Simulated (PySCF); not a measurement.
CdF₂ (SMILES [F][Cd][F]), singlet, at a GFN2-xTB geometry (strongly bent here, whereas the free molecule is linear, so the orbital energies are those of a distorted shape) (core potentials on Cd).

PySCF was given this input:
```python
from pyscf import gto, scf, tdscf

mol = gto.M(
    atom='''
Cd    0.30778358   -0.02139685   -0.07956996
F    -1.00402103    1.16797789   -0.79543098
F    -0.63749138   -1.05386136    1.21980408
''',
    basis='def2-svp',
    ecp={'Cd': 'def2-svp'},
    verbose=4,
)

mf = scf.RHF(mol)
mf.kernel()
td = mf.TDA()
td.nstates = 5
td.kernel()
td.analyze(verbose=3)
```

Question: What does this run give for the nuclear repulsion energy, HOMO-LUMO gap, HOMO energy?

Answer: 
- nuclear repulsion energy = 113.9270 Eh
- HOMO-LUMO gap = 12.12 eV
- HOMO energy = -13.31 eV
